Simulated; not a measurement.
Correlation energies from several functionals, in hartree. Species: Be3+ 1s1; Li [He] 2s1; Yb+ [Xe] 4f14 6s1. All-electron calculation, non-relativistic Kohn-Sham, exchange-only LDA, spin-polarised, spherical densities, point nucleus. Program: a radial shooting solver on a logarithmic mesh with Libxc functionals. Every spin shell is full or empty, so the densities are truly spherical. Functionals are evaluated on that one density, not self-consistently.

| functional | Be3+ | Li | Yb+ |
|---|---|---|---|
| PW92 | -0.037584 | -0.14961 | -7.0683 |
| Wigner | 0 | -0.10394 | -3.7056 |
| Chachiyo | -0.037188 | -0.14646 | -6.9874 |
| PBE | -0.0061929 | -0.050541 | -4.1014 |
| PBEsol | -0.0086568 | -0.063937 | -4.6050 |
| P86 | 0.0047996 | -0.051983 | -4.6181 |
| PW91 | -0.0080311 | -0.056606 | -4.4084 |
| TPSS | 0 | -0.048734 | -4.0993 |
| r2SCAN | 0 | -0.045752 | -4.1857 |
| Tao-Mo | 0 | -0.034160 | -4.0038 |

Run times: 3 timed runs behind this took 0.09 to 0.44 s of wall time each, on one thread (processor not recorded).
